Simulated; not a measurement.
`S[PH][GaH2]` + `[OH][AlH2]` → `[AlH2][O][GaH2]` + `PS`  (cleavage of the Ga–P bond)

Gas-phase electronic energies from the program, PBE0-D4/def2-TZVP geometries. CCSD(T)/CBS adds triple-zeta CCSD(T) − MP2 to the extrapolated MP2 energy (def2 sets, frozen cores). This one scheme is used for every species. DFT in def2-TZVPP. B3LYP here is the variant with VWN-RPA as its local correlation; programs differ in this. For Ga outer-core shells are correlated without core-valence functions, which leaves a few kJ/mol of doubt a bond. Scalar relativity is left out up to krypton. Each species was taken in one conformer, which may not be the lowest. Close contacts that the SMILES don't draw, and that count in the energies: Ga···S 2.53 Å in `S[PH][GaH2]`.

Problem. Is it downhill or uphill in electronic energy at CCSD(T)/CBS, and by how much? (Estimate.)

Solution. The calculation gave: Downhill: ΔE = -16.2 kJ/mol.

Problem. What do these levels give: BLYP-D4, r2SCAN-D4, ωB97X-V, PBE, BLYP, PBE0, B3LYP, r2SCAN0, BHLYP, CCSD/def2-SVP, CCSD/def2-TZVPP, CCSD/CBS(def2)? (Estimate.)

Solution. The calculation gave: BLYP-D4 -22.9, r2SCAN-D4 -14.7, ωB97X-V -28.9, PBE -7.3, BLYP -31.6, PBE0 -11.9, B3LYP -32.7, r2SCAN0 -17.2, BHLYP -40.5, CCSD/def2-SVP -42.0, CCSD/def2-TZVPP -30.0, CCSD/CBS(def2) -23.1 kJ/mol.

Largest T1 diagnostic among the species: 0.015.

From BLYP to BHLYP (50 % exact exchange), in def2-TZVPP and without D4, ΔE moves by −8.9 kJ/mol. In def2-TZVPP, CCSD(T) changes the Hartree–Fock value by +39.6 kJ/mol (the triples alone add +6.9 kJ/mol) and MP2 changes it by +41.1 kJ/mol. At CCSD(T), def2-SVP lies −20.8 kJ/mol from the extrapolated value and def2-TZVPP −6.9 kJ/mol.

Wall-clock times of runs on species here (5 to 7 atoms): CCSD(T)/def2-SVP single point (4 runs), 0.35 to 1.9 s each; PBE0-D4/def2-TZVPP single point (4 runs), 0.7 to 2.2 s each; CCSD(T)/def2-TZVPP single point (4 runs), 2.9 to 36 s each; PBE0-D4/def2-TZVP vibrational analysis (4 runs), 20 to 65 s each. They ran on 2 threads of various AMD EPYC and Arm Neoverse processors (where recorded). Some hosts were shared with other jobs. The program was a development build.
